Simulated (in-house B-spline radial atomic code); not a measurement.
Spin-orbit splittings of orbital energies (j = l + 1/2 less j = l - 1/2) and ratios of mean radii (lower j over upper j) along the 17-electron series, configuration [Ne] 3s2 3p5. Computed with a B-spline radial code for spherical atoms: Dirac-Hartree-Fock, average of the configuration, finite nuclei.

| ion | Z | splitting of 2p (eV) | radius ratio of 2p | splitting of 3p (eV) | radius ratio of 3p |
| --- | --- | --- | --- | --- | --- |
| Bi66+ | 83 | 2367.7 | 0.85961 | 621.65 | 0.91919 |
| Po67+ | 84 | 2506.97 | 0.85567 | 659.39 | 0.91684 |
| At68+ | 85 | 2653.26 | 0.85165 | 699.08 | 0.91445 |
| Rn69+ | 86 | 2806.8 | 0.84755 | 740.78 | 0.912 |
| Fr70+ | 87 | 2968.05 | 0.84337 | 784.63 | 0.9095 |
| Ra71+ | 88 | 3137.3 | 0.8391 | 830.7 | 0.90694 |
| Ac72+ | 89 | 3314.98 | 0.83474 | 879.11 | 0.90432 |
| Th73+ | 90 | 3501.37 | 0.8303 | 929.94 | 0.90165 |
| Pa74+ | 91 | 3697.09 | 0.82576 | 983.37 | 0.89891 |
| U75+ | 92 | 3902.28 | 0.82114 | 1039.43 | 0.89611 |
| Np76+ | 93 | 4117.82 | 0.81641 | 1098.38 | 0.89324 |
| Pu77+ | 94 | 4343.72 | 0.8116 | 1160.2 | 0.89032 |
| Am78+ | 95 | 4580.9 | 0.80667 | 1225.15 | 0.88732 |
| Cm79+ | 96 | 4829.9 | 0.80164 | 1293.41 | 0.88424 |
| Bk80+ | 97 | 5091.09 | 0.79651 | 1365.04 | 0.8811 |

With what power of Z does the column «splitting of 3p (eV)» change over this range?

A fit of the logarithm of its size against log Z from Z = 83 to 97 has slope 5.04. An unscreened hydrogenic electron would give 4 at low Z; screening and relativity both raise the apparent power.

Timing: 15 timed runs behind this took 0.24 to 0.73 s of wall time each (median 0.42 s), on one thread (processor not recorded).
